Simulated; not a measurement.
```xyz
27

C    -1.308   -0.567    2.380
C    -0.837   -1.479    1.256
N     0.384   -1.062    0.601
C     1.595   -1.212    1.367
Ge    0.394   -0.011   -0.873
C     1.510   -0.630   -2.323
O     1.004    1.633   -0.551
C     0.453    2.383    0.504
O    -1.328    0.096   -1.295
C    -1.708    0.874   -2.404
H    -1.553    0.424    1.992
H    -2.204   -0.976    2.855
H    -0.547   -0.453    3.156
H    -1.624   -1.554    0.504
H    -0.681   -2.493    1.652
H     2.469   -0.966    0.759
H     1.636   -0.570    2.259
H     1.713   -2.251    1.703
H     1.099   -1.548   -2.743
H     2.517   -0.830   -1.955
H     1.571    0.133   -3.099
H    -0.620    2.565    0.365
H     0.589    1.891    1.475
H     0.962    3.350    0.538
H    -1.368    0.435   -3.351
H    -1.320    1.898   -2.344
H    -2.799    0.922   -2.428
```

The species carries charge 0 and has multiplicity 1.

(1) List the PBE0/def2-TZVPP orbital energies in eV (the Gaussian-basis code of the program). (Best estimate.)

Results:

(1) Computed: Occupied: -10860.16, -1358.29, -1208.12, -1208.11, -1208.09, -522.31, -522.15, -390.96, -279.15, -279.00, -278.68, -278.61, -278.06, -277.61, -171.17, -121.01, -120.97, -120.91, -34.04, -33.95, -33.82, -33.76, -33.76, -27.92, -27.35, -25.02, -20.84, -19.84, -18.96, -18.54, -18.51, -16.57, -14.75, -13.46, -13.13, -12.96, -12.52, -12.18, -12.12, -12.02, -11.88, -11.59, -11.43, -11.23, -10.91, -10.49, -10.14, -9.66, -9.09, -8.80, -8.27, -7.76, -7.68, -6.15. Lowest empty: 0.81, 1.40, 1.60, 1.89, 2.04, 2.32, 2.50, 2.64.
